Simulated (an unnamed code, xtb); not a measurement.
## C3H9AlO2: 4 structures ranked

4 gas-phase structures of C3H9AlO2, from a drawn sample of its isomers (lower ones may exist). Each was relaxed with GFN2-xTB; where two conformers were screened, the lower at r2SCAN-D4/def2-SVP is listed:

A. `CO[CH2][Al]([CH3])[OH]`, a singlet
B. `C[O][Al]([CH3])[CH2]O`, a singlet
C. a singlet given by its coordinates
D. a singlet given by its coordinates

C (Å):

```tsv
atom	x (Å)	y (Å)	z (Å)
C	-0.6171	-1.3163	-0.8061
C	-1.3623	0.9447	-1.3816
C	-0.1958	2.2673	1.5713
Al	0.0970	1.8592	-0.3560
O	-0.3906	0.0652	-0.7070
O	1.4486	2.3422	-1.1586
H	0.1685	-1.8289	-0.2512
H	-1.5922	-1.5771	-0.3787
H	-0.5891	-1.6380	-1.8539
H	-2.3625	0.7137	-1.0008
H	-1.3541	0.7210	-2.4542
H	-0.0235	3.3269	1.7624
H	-1.2115	2.0376	1.8940
H	0.4793	1.7210	2.2329
H	2.2043	2.6020	-1.6634
```

Close contacts (Å): C1–O5 1.40, C2–Al4 2.00, C2–O5 1.47, C3–Al4 1.99, Al4–O5 1.89, Al4–O6 1.64, C1–H7 1.09, C1–H8 1.10, C1–H9 1.10, C2–H10 1.09, C2–H11 1.10, C3–H12 1.09, C3–H13 1.09, C3–H14 1.09, O6–H15 0.95.

D (Å):

```json
{"atom": "C", "x (Å)": "1.0239", "y (Å)": "-2.4986", "z (Å)": "-2.3392"}
{"atom": "C", "x (Å)": "-2.6420", "y (Å)": "-0.5739", "z (Å)": "-0.7919"}
{"atom": "C", "x (Å)": "0.2431", "y (Å)": "1.2355", "z (Å)": "-0.2068"}
{"atom": "Al", "x (Å)": "-0.6602", "y (Å)": "-0.4155", "z (Å)": "-0.8934"}
{"atom": "O", "x (Å)": "0.2536", "y (Å)": "-1.5563", "z (Å)": "-1.6635"}
{"atom": "O", "x (Å)": "0.0024", "y (Å)": "0.1423", "z (Å)": "0.7859"}
{"atom": "H", "x (Å)": "1.9449", "y (Å)": "-2.7066", "z (Å)": "-1.7869"}
{"atom": "H", "x (Å)": "0.4638", "y (Å)": "-3.4313", "z (Å)": "-2.4518"}
{"atom": "H", "x (Å)": "1.2875", "y (Å)": "-2.1263", "z (Å)": "-3.3332"}
{"atom": "H", "x (Å)": "-3.0587", "y (Å)": "-0.7876", "z (Å)": "-1.7773"}
{"atom": "H", "x (Å)": "-2.9761", "y (Å)": "-1.3786", "z (Å)": "-0.1343"}
{"atom": "H", "x (Å)": "-3.1043", "y (Å)": "0.3451", "z (Å)": "-0.4334"}
{"atom": "H", "x (Å)": "-0.2526", "y (Å)": "2.1390", "z (Å)": "0.1550"}
{"atom": "H", "x (Å)": "1.3178", "y (Å)": "1.4321", "z (Å)": "-0.2532"}
{"atom": "H", "x (Å)": "0.3068", "y (Å)": "0.3547", "z (Å)": "1.6742"}
```

Close contacts (Å): C1–O5 1.39, C2–Al4 1.99, C3–Al4 2.00, C3–O6 1.50, Al4–O5 1.65, Al4–O6 1.89, C1–H7 1.09, C1–H8 1.09, C1–H9 1.09, C2–H10 1.09, C2–H11 1.09, C2–H12 1.09, C3–H13 1.09, C3–H14 1.09, O6–H15 0.96.

Question: Make a reasoned guess at their ranking by r2SCAN-D4/def2-SVP single-point energy.

Answer: Calculated order at r2SCAN-D4/def2-SVP: C (0.0), D (19.6), A (22.3), B (32.2) kJ/mol. Less than 1 kcal/mol parts D and A, so the order within that pair means little.

Energies above the lowest of each column, in kJ/mol; the last columns are at PBE0-D3(BJ)/def2-SVP geometries:

```tsv
structure	GFN2-xTB	HF/STO-3G	r2SCAN-D4/def2-SVP	PBE0-D3(BJ)/def2-SVP	CCSD(T)/def2-SVP + ΔMP2/def2-TZVPP
C	0.0	4.1	0.0	0.0	0.0
D	42.2	0.0	19.6	20.2	27.2
A	28.4	31.5	22.3	14.2	18.8
B	75.0	2.1	32.2	31.0	40.3
```

CCSD(T)/def2-SVP + ΔMP2/def2-TZVPP puts C lowest; HF/STO-3G picks D. CCSD(T)/def2-SVP + ΔMP2/def2-TZVPP orders those it was run on as C (0.0), A (18.8), D (27.2), B (40.3) kJ/mol. Flexible structures stand in one conformer each, not always the lowest. D keeps a small imaginary mode. ΔMP2 is the change of the MP2 energy from the smaller to the larger basis.

Over these structures GFN2-xTB departs from r2SCAN-D4/def2-SVP by 14.8 kJ/mol on average once a common shift is removed. The r2SCAN-D4/def2-SVP energy: about 5.4 s on a shared host (unnamed code).

Hardware for the timed runs behind this: 2 threads of AMD EPYC (Zen 3). The machines were shared with other jobs. The unnamed code was a development build.
